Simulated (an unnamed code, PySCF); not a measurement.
Gas-phase reaction (SMILES): FC(F)(F)Br [bromo(trifluoro)methane] → F[C](F)F + Br atom; the Br-C bond at the site shown breaks (other sites are not compared here).

Structures are relaxed separately at B3LYP-D3(BJ)/def2-TZVP in the unnamed code. Valence correlation only, unless marked. Open shells are spin-unrestricted. Spin-orbit coupling is left out. Frozen are the shells of the preceding noble gas and the d and f shells that filled before the atom's block. No relativistic terms. Basis-set limits of correlation are two-point, X^-3; Hartree-Fock from the larger set. The bracket is a focal-point correction in the basis named. Thermal terms are rigid-rotor harmonic-oscillator values from B3LYP-D3(BJ) frequencies (unnamed code or PySCF) at 298.15 K and 1 atm. 1 Eh = 627.5095 kcal/mol. Atoms have translation alone.

| species | E, RI-MP2/CBS(aug-cc-pVTZ,aug-cc-pVQZ)+[CCSD(T)-MP2]/aug-cc-pVTZ (unnamed code) (Eh) | E, PBE/def2-TZVPD (unnamed code) (Eh) | H - E (Eh) |
|---|---|---|---|
| FC(F)(F)Br | -2910.09571 | -2911.23841 | 0.01971 |
| F[C](F)F | -337.34354 | -337.39941 | 0.01637 |
| Br atom | -2572.63363 | -2573.72119 | 0.00236 |

### Question
Work out ΔE and ΔH at 298.15 K at the first level, then ΔH at the second.

### Answer

1. ΔE = [(-337.34354) + (-2572.63363)] - [(-2910.09571)] = 0.11854 Eh = 74.4 kcal/mol at RI-MP2/CBS(aug-cc-pVTZ,aug-cc-pVQZ)+[CCSD(T)-MP2]/aug-cc-pVTZ.
2. The terms H - E add up to -0.00098 Eh, so ΔH = (0.11854 + (-0.00098))×627.5095 = 73.8 kcal/mol.
3. At PBE/def2-TZVPD the same steps give ΔE = 73.9 and ΔH = 73.3 kcal/mol, a shift of -0.5 from the first level.
4. Tabulated enthalpies of formation (FC(F)(F)Br -155.9 kcal/mol, ATcT 1.112; F[C](F)F -111.9 kcal/mol, ATcT 1.112; Br atom 26.7 kcal/mol, ATcT 1.112) give ΔH = 70.7, so the errors are +3.1 and +2.6 kcal/mol; the tables hold anharmonic motion, scalar relativity, spin-orbit effects, which both levels lack, and core correlation, which the frozen-core level lacks.
